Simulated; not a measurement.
The numbers below are computed, except where a source is named.
Mg+, configuration [He] 2s1 2p6 3s1 3d1 (not the ground configuration). Code: a radial shooting solver on a logarithmic mesh with Libxc functionals. Model: scalar-relativistic Kohn-Sham, SCAN, spin-polarised, spherical densities, finite nucleus; open shells are filled with parallel spins first; meta-GGA in the generalised Kohn-Sham scheme; Fermi nuclear charge, rms radius 3.057 fm.

Normalised radial functions P(r) = r R(r), r in bohr:

```
   r/bohr * 1s up, o 3s up (the largest magnitude, 2.49, reaches the edge; | marks zero, & curves that meet)
  0.00539                             o   *
 0.007978                             o     *
  0.01171                             |o       *
   0.0172                             |o          *
  0.02545                             |o              *
  0.03736                             | o                  *
  0.05529                             | o                      *
  0.08118                             | o                        *
   0.1192                             |o                       *
   0.1764                             o                  *
    0.259                           o |          *
   0.3802                          o  |   *
   0.5626                          o  |*
    0.826                             &
    1.222                             *   o
    1.795                             *      o
    2.635                             *      o
      3.9                             *  o
    5.725                             *o
    8.405                             &
    12.44                             &
```

1s up: eigenvalue -1304.5 eV, 0 radial nodes, <r> = 0.131 bohr, 90 % of the charge inside 0.233 bohr. 3s up: eigenvalue -17.207 eV, 2 radial nodes at r = 0.175, 0.850 bohr, <r> = 2.41 bohr, 90 % of the charge inside 3.59 bohr.

Cost: the calculation behind this took 0.1 s (wall time) on one thread (processor not recorded).
